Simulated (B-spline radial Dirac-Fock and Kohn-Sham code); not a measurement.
The L2-M23M23 Auger spectrum of Th⁺

System: thorium as Th⁺, 1s2 2s2 2p6 3s2 3p6 3d10 4s2 4p6 4d10 4f14 5s2 5p6 5d10 5f1 6s2 6p6 6d1 7s1 (an excited configuration).

The run's input, task.json:

```json
{"items": [{
  "Z": 90,
  "q": 1,
  "cfg": [[1, 0, 2], [2, 0, 2], [2, 1, 6], [3, 0, 2], [3, 1, 6], [3, 2, 10], [4, 0, 2], [4, 1, 6], [4, 2, 10], [4, 3, 14], [5, 0, 2], [5, 1, 6], [5, 2, 10], [5, 3, 1], [6, 0, 2], [6, 1, 6], [6, 2, 1], [7, 0, 1]],
  "A": 232,
  "rrms": 5.7848,
  "do": ["binding", "quiet", "double"]
}]}
```

Run with: `python xray_run.py task.json out`

These are calculated numbers from a radial atomic solver; the model is multi-electron Dirac-Fock with separately optimised hole states, Breit and Lamb-shift corrections added in first order. The two-hole levels come from diagonalising the Coulomb interaction among the jj configurations; intensities are independent-particle Coulomb rates. Kinetic energies are from the vacuum level. The model has no electron correlation. Open outer shells are spectators and are not coupled to the holes.

```csv
kinetic energy (eV),J,leading jj holes (weight),leading LS term (weight),intensity (%)
9907.1,0,M2M2 (1.00),³P0 (0.65),27.8
10702.6,2,M2M3 (1.00),¹D2 (0.68),48.6
10714.7,1,M2M3 (1.00),³P1 (1.00),22.5
11474.3,0,M3M3 (1.00),¹S0 (0.65),0.7
11498.2,2,M3M3 (1.00),³P2 (0.68),0.4
```

The strongest line, by its leading LS label ¹D2, lies at 10702.6 eV. The mean weight of the leading component is 1.00 in jj and 0.73 in LS coupling, so jj labels describe these levels better.
